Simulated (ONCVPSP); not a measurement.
**plutonium (Pu): one change to an ONCV potential, before and after**

* Element: plutonium (Pu)
* Generator: ONCVPSP 4.0.1
* Type: optimised norm-conserving Vanderbilt (ONCV)
* Functional: PBE
* Relativity: scalar-relativistic
* Frozen core: [Xe] 4f14 5d10
* Valence charge: 16
* Reference configuration: 5f6 6s2 6p6 7s2
* Partial waves: 6s+7s: rc 2.00 bohr, ncon 5, nbas 8, qcut 5.1 1/bohr, 2 projectors; 6p: rc 2.80 bohr, ncon 5, nbas 10, qcut 4.6 1/bohr, 2 projectors, debl 0.9 Ha; d scattering state at 0.02 Ha: rc 2.25 bohr, ncon 4, nbas 9, qcut 3.7 1/bohr, 1 projector; 5f: rc 1.25 bohr, ncon 5, nbas 8, qcut 8.3 1/bohr, 2 projectors, debl 1.3 Ha
* Local potential: polynomial inside 1.15 bohr (lpopt 4, dvloc0 6 Ha)
* Core correction: Teter function fitted to the true core (icmod 2), fcfact 0.4

In the d channel the program set the typed energies aside and used 0.050 Ha.

Change: f: rc 1.8.

Cutoffs: the cutoffs (Ha) at which the residual kinetic energy of the hardest occupied pseudo-wave falls to 1 and 0.1 mHa per electron; they do not see the model core or the augmentation charge, which bear on the density cutoff. Errors are all-electron minus pseudo energies relative to the spin-unpolarised reference configuration.

What does the change do?

The potential gets softer (149 Ha and 169 Ha → 36 Ha and 74 Ha); the errors of the 3 common tests hardly move; neither file shows a bound ghost. A larger radius leaves more room for a smooth pseudo-wave, so fewer plane waves are needed.

```csv
quantity,base,changed
"cutoff, loose",149 Ha,36 Ha
"cutoff, tight",169 Ha,74 Ha
loose cutoff by channel,"s 16 Ha, p 5.0 Ha, f 149 Ha","s 16 Ha, p 5.0 Ha, f 36 Ha"
bound ghosts,none,none
GHOST(+) flags under 300 eV,"s at 65.7 eV, p at 85.5 eV","s at 65.7 eV, p at 85.5 eV"
tests with a reliable result,3 of 4,3 of 4
"error for 5f6 6s2 6p6 7s1, meV [ΔE 6.33 eV]",-4.3,-4.1
"error for 5f6 6s2 6p6 7s0, meV [ΔE 18.05 eV]",-12,-11
"error for 5f6 6s2 6p6 7s1 7p1, meV [ΔE 3.01 eV]",-2.0,-1.9
s: phases at 2.02 bohr within 0.05 rad from the reference energy up to (Ha; the scan ends near 5),2.1,2.1
p: phases at 2.85 bohr within 0.05 rad from the reference energy up to (Ha; the scan ends near 5),2.7,2.7
d: phases at 2.28 bohr within 0.05 rad from the reference energy up to (Ha; the scan ends near 5),1.3,1.3
"rms error of d²Exc/dni dnj with the model core, mHa",0.97,1.28
```

The phases are scanned on a grid, which can step over a narrow ghost, so a range of agreement may be shorter than given.

Two timed runs behind this took 5.4 s of wall time each, on one thread (processor not recorded).
